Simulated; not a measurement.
Removal energies from the astatine ion At8+, [Xe] 4f14 5d(3/2: 4, 5/2: 5), by Delta-SCF beside the eigenvalue of the level emptied. Calculated with a radial shooting solver on a logarithmic mesh with Libxc functionals: Dirac Kohn-Sham, relativistic LDA (MacDonald-Vosko exchange, VWN5 correlation), spin-unpolarised, spherical densities, finite nucleus; Fermi nuclear charge, rms radius of each element as measured or else 0.836 A^(1/3) + 0.57 fm. Sub-shells are occupied by j as written (lower j first in brackets).

removed from                                       final configuration  Delta-SCF (eV)  -eigenvalue (eV)
5d5/2                                     [Xe] 4f14 5d(3/2: 4, 5/2: 4)          151.22            141.19
5d3/2                                     [Xe] 4f14 5d(3/2: 3, 5/2: 5)          155.80            145.57
5p3/2         [Kr] 4d10 4f14 5s2 5p(1/2: 2, 3/2: 3) 5d(3/2: 4, 5/2: 5)          225.63            214.28
5p1/2         [Kr] 4d10 4f14 5s2 5p(1/2: 1, 3/2: 4) 5d(3/2: 4, 5/2: 5)          256.95            244.85

Timing: 5 timed runs behind this took 0.11 to 0.14 s of wall time each (median 0.11 s), on one thread (processor not recorded).
